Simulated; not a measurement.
Program: an electronic-structure code. Geometries: PBE0-D4/def2-TZVP. ΔE: electronic, gas phase. CCSD(T)/CBS is the MP2 limit (def2-TZVPP, def2-QZVPP) plus CCSD(T) − MP2 in def2-TZVPP, frozen cores. This one scheme is used for every species. Functionals use def2-TZVPP. B3LYP here is the variant with VWN-RPA as its local correlation; programs differ in this. One conformer a species, not always the lowest.

Consider the ligand exchange at the Si–F bond: `F[SiH2]Cl` + `CN[SiH2]F` → `CN([SiH2]F)[SiH2]Cl` + H–F.

`F[SiH2]Cl`:

```xyz
5

F    -0.770   -1.078   -0.884
Si    0.091   -0.012   -0.078
Cl   -0.994    0.639    1.516
H     0.364    1.132   -0.969
H     1.309   -0.681    0.416
```

`CN[SiH2]F`:

Z-matrix (Å, degrees):
```
C
N 1 1.449
H 1 1.096 2 112.9
H 1 1.094 2 111.2 3 122.0
H 1 1.092 2 109.4 3 -119.7
Si 2 1.693 1 125.5 3 98.3
H 2 1.007 1 113.9 3 -65.7
F 6 1.606 2 114.8 1 -76.1
H 6 1.481 2 108.5 1 41.1
H 6 1.480 2 108.0 1 165.7
```

`CN([SiH2]F)[SiH2]Cl`:

Z-matrix (Å, degrees):
```
C
N 1 1.468
H 1 1.094 2 111.6
H 1 1.093 2 110.9 3 -121.1
H 1 1.093 2 110.5 3 120.0
Si 2 1.711 1 118.9 3 -106.4
Si 2 1.717 1 117.2 3 71.8
F 6 1.601 2 111.9 1 77.7
H 6 1.477 2 108.8 1 -163.8
H 6 1.480 2 109.3 1 -38.7
Cl 7 2.061 2 110.8 1 68.1
H 7 1.477 2 108.7 1 -172.7
H 7 1.481 2 110.7 1 -48.5
```

H–F:

Z-matrix (Å, degrees):
```
F
H 1 0.920
```

```json
{"level": "PBE-D4", "ΔE (kJ/mol)": "69.8", "difference from CCSD(T)/CBS": "0.3"}
{"level": "r2SCAN-D4", "ΔE (kJ/mol)": "78.7", "difference from CCSD(T)/CBS": "9.2"}
{"level": "B3LYP-D4", "ΔE (kJ/mol)": "75.5", "difference from CCSD(T)/CBS": "6.0"}
{"level": "ωB97X-V", "ΔE (kJ/mol)": "77.4", "difference from CCSD(T)/CBS": "7.9"}
{"level": "B2PLYP", "ΔE (kJ/mol)": "84.0", "difference from CCSD(T)/CBS": "14.5"}
{"level": "r2SCAN", "ΔE (kJ/mol)": "81.9", "difference from CCSD(T)/CBS": "12.4"}
{"level": "B3LYP", "ΔE (kJ/mol)": "93.0", "difference from CCSD(T)/CBS": "23.5"}
{"level": "HF/def2-TZVPP", "ΔE (kJ/mol)": "99.1", "difference from CCSD(T)/CBS": "29.6"}
{"level": "MP2/def2-TZVPP", "ΔE (kJ/mol)": "66.5", "difference from CCSD(T)/CBS": "-3.0"}
{"level": "SCS-MP2/def2-TZVPP", "ΔE (kJ/mol)": "74.0", "difference from CCSD(T)/CBS": "4.5"}
{"level": "CCSD/def2-TZVPP", "ΔE (kJ/mol)": "74.6", "difference from CCSD(T)/CBS": "5.1"}
{"level": "CCSD(T)/def2-TZVPP", "ΔE (kJ/mol)": "70.1", "difference from CCSD(T)/CBS": "0.6"}
{"level": "HF/def2-QZVPP", "ΔE (kJ/mol)": "100.5", "difference from CCSD(T)/CBS": "31.0"}
{"level": "SCS-MP2/def2-QZVPP", "ΔE (kJ/mol)": "74.2", "difference from CCSD(T)/CBS": "4.7"}
{"level": "HF/CBS(def2)", "ΔE (kJ/mol)": "100.7", "difference from CCSD(T)/CBS": "31.2"}
{"level": "CCSD/CBS(def2)", "ΔE (kJ/mol)": "74.0", "difference from CCSD(T)/CBS": "4.5"}
{"level": "CCSD(T)/CBS", "ΔE (kJ/mol)": "69.5", "difference from CCSD(T)/CBS": "0"}
```

Largest T1 diagnostic among the species: 0.011.

The D4 term adds −17.5 kJ/mol with B3LYP and −9.9 kJ/mol with PBE0; it sums over pairs of atoms, weighted by their polarisabilities, and B3LYP, whose exchange is more repulsive, gets the larger term. In def2-TZVPP, CCSD(T) changes the Hartree–Fock value by −29.1 kJ/mol (the triples alone add −4.5 kJ/mol) and MP2 changes it by −32.7 kJ/mol.

CCSD(T)/CBS has its own doubt, a few kJ/mol and more with outer-core shells, so smaller differences from it don't rank the levels.

Wall-clock times of runs on species here (2 to 13 atoms): PBE-D4/def2-TZVPP single point (4 runs), 0.2 to 6 s each on 2 threads, plus one NVIDIA H100 GPU for one of the runs; r2SCAN-D4/def2-TZVPP single point (4 runs), 0.5 to 7 s each on 2 threads, plus one NVIDIA H100 GPU for one of the runs; wB97X-V/def2-TZVPP single point (4 runs), 0.4 to 13 s each on 2 threads, plus one NVIDIA H100 GPU for one of the runs; CCSD(T)/def2-QZVPP single point (2 runs), 0.75 to 14 s each on 2 threads, plus one NVIDIA H100 GPU for one of the runs; MP2/def2-QZVPP single point (2 runs), 8 to 23 s each on 2 threads, plus one NVIDIA H100 GPU for one of the runs; PBE0-D4/def2-TZVP relaxation (4 runs), 0.76 s to 2.9 min each on 2 threads, plus one NVIDIA H100 GPU for one of the runs. The processor was AMD EPYC 7R13 (where recorded). Some hosts and some GPUs were shared, so the times are rough. The program was a development build.
